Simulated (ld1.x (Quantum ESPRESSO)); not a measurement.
**Pseudopotential generation for iridium: ultrasoft, PBE, scalar-relativistic.**

The input file (ld1.x (Quantum ESPRESSO) 7.5):

```
&input
   title='Ir', zed=77., rel=1, dft='PBE', iswitch=3,
   config='[Xe] 4f14 5d7 6s1 6p0',
   nld=3, rlderiv=4.05, eminld=-3.0, emaxld=5.0, deld=0.02
 /
 &inputp
   pseudotype=3, tm=.true., lloc=-2, rcloc=2.75,
   nlcc=.true.,
   which_augfun='PSQ', rmatch_augfun=1.30,
   file_pseudopw='Ir.UPF', file_wfcaegen='ae.wfc', file_wfcncgen='nc.wfc', file_beta='beta', file_chi='chi', file_wfcusgen='us.wfc'
 /
6
6S  1  0   1.00   0.00  2.05  2.40  0.0
6S  1  0   0.00  -0.20  2.05  2.40  0.0
6P  2  1   0.00   0.00  2.95  3.75  0.0
6P  2  1   0.00   3.45  2.95  3.75  0.0
5D  3  2   7.00   0.00  1.85  2.15  0.0
5D  3  2   0.00   0.50  1.85  2.15  0.0
 &test
   configts(1)='5d7 6s1 6p0'
 /
```

Command:

```bash
ld1.x < Ir.in > Ir.out
```

The program printed (shortened: banner, matrices, multipoles, cross overlaps and the repeated all-electron block are left out):

```
[... start of the log left out ...]
     s(5D/5D) =  1.000000  <r> =   1.6699  <r2> =    3.3083  r(max) =   1.2920
     s(6S/6S) =  1.000000  <r> =   2.7039  <r2> =    8.2696  r(max) =   2.3249
     s(6P/6P) =  1.000000  <r> =   3.6488  <r2> =   15.1558  r(max) =   3.0609

     ------------------------ End of All-electron run ------------------------

     --------------------- Generating US pseudopotential ---------------------

      Generating local potential from pseudized AE potential:
      Matching radius rcloc =   2.7500
      Enforcing V''(0)=0 (lloc=-2)

      Local pseudo, rcloc= 2.735 Estimated cut-off energy=     4.16 Ry

      Computing core charge for nlcc:

       r > 1.20 : true rho core
       r < 1.20 : rho core = a sin(br)/r    a=  14.18  b=   2.13

      Integrated core pseudo-charge :  11.49
      Wfc-us  6S rcutus= 2.414  Estimated cut-off energy=     7.75 Ry
      Wfc-us  6S rcutus= 2.414  Estimated cut-off energy=     9.04 Ry
      Wfc-us  6P rcutus= 3.786  Estimated cut-off energy=     5.45 Ry
      Wfc-us  6P rcutus= 3.786  Estimated cut-off energy=     7.49 Ry
      Wfc-us  5D rcutus= 2.130  Estimated cut-off energy=    25.82 Ry
      Wfc-us  5D rcutus= 2.130  Estimated cut-off energy=    42.49 Ry

     Q pseudized with Bessel functions
     Expected ecutrho=     249.4199 due to l1=  2   l2=  2

 %%%%%%%%%%%%%%%%%%%%%%%%%%%%%%%%%%%%%%%%%%%%%%%%%%%%%%%%%%%%%%%%%%%%%%%%%%%%%%
     Error in routine chargeps (1):
     negative rho
 %%%%%%%%%%%%%%%%%%%%%%%%%%%%%%%%%%%%%%%%%%%%%%%%%%%%%%%%%%%%%%%%%%%%%%%%%%%%%%

     stopping ...
```

The run stopped because the spherical valence density built from the smooth waves and the augmentation charge turned negative at some radius.

The run took about 0.18 s on one core of a shared server CPU.
